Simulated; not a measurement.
# A barrier at the coupled-cluster level

Start structure (Si$_{2}$H$_{6}$ClOF$_{3}$, closed shell), relaxed at PBE0-D4/def2-TZVP:

```tsv
atom	x (Å)	y (Å)	z (Å)
Si1	-1.1477	0.5075	-0.7893
Si2	-1.5546	-0.3768	1.3320
F3	0.0349	-0.2506	-1.5650
F4	-0.7471	2.0380	-0.7981
Cl5	-2.7719	0.3254	-2.0147
H6	1.8614	0.3061	0.4315
F7	1.1873	0.5493	1.0680
H8	3.2758	-0.9381	-0.6778
O9	2.7598	-0.1346	-0.7808
H10	-1.2672	0.6369	2.3705
H11	-0.7353	-1.5998	1.5063
H12	-2.9938	-0.7477	1.3770
H13	2.0983	-0.3156	-1.4595
```

The step: Si₂H₃ClF₂ ([F][Si]([F])([SiH3])[Cl]) + H₂O + HF → SiClF₃ ([F][Si]([F])([F])[Cl]) + SiH₄ + H₂O; bonds formed: Si1–F7, Si2–H8, H6–O9; bonds broken: Si1–Si2, H6–F7, H8–O9. Program: an electronic-structure code. Basis: def2-TZVPP and def2-QZVPP. Cores are frozen in the correlated methods. Extrapolation: Hartree–Fock as exp(−7.88 √X), correlation as X^−2.97. Energies below are by CCSD(T) at an estimated basis limit (MP2 extrapolated from triple and quadruple zeta, plus CCSD(T) − MP2 in triple zeta).

Q: What are the electronic barrier and the energy of the step, from the start structure to the end structure? (Judge from chemistry; the value comes from the calculation.)

A: Computed: Barrier 167.9 kJ/mol; step energy -108.6 kJ/mol (downhill); reverse barrier, their difference, 276.5 kJ/mol. Barrier and step energy count from the start structure, the reverse barrier from the end structure.

The saddle point: One imaginary mode of 651i cm⁻¹.
| pair | start (Å) | saddle (Å) | end (Å) |
| --- | --- | --- | --- |
| Si1–F7 | 2.98 | 1.70 | 1.57 |
| Si2–H8 | 5.26 | 1.94 | 1.49 |
| H6–O9 | 1.57 | 0.99 | 0.96 |
| Si1–Si2 | 2.33 | 2.50 | 4.58 |
| H6–F7 | 0.96 | 1.75 | 2.83 |
| H8–O9 | 0.96 | 1.17 | 3.00 |

Zero-point energy (harmonic, PBE0-D4): ZPE is 185.0 kJ/mol at the start and 178.6 kJ/mol at the saddle, so the barrier goes from 167.9 to 161.5 kJ/mol.

No T1 diagnostic of these runs exceeds 0.013.

Labels in which every atom is bracketed show which atoms are joined, not bond orders.

For scale, one of the runs: CCSD(T)/def2-TZVPP, 334 basis functions, launched by `dft run in.yaml --threads 4 --pin off --events-out ev --progress --plain --max-ram 66560MiB --backend cuda --devices 0, --max-vram 37GiB`. Time: 11 s of wall clock on 4 CPU threads of an AMD EPYC 7R13 and a share of one NVIDIA H100; the host was shared. Peak host memory: 0.84 GiB.
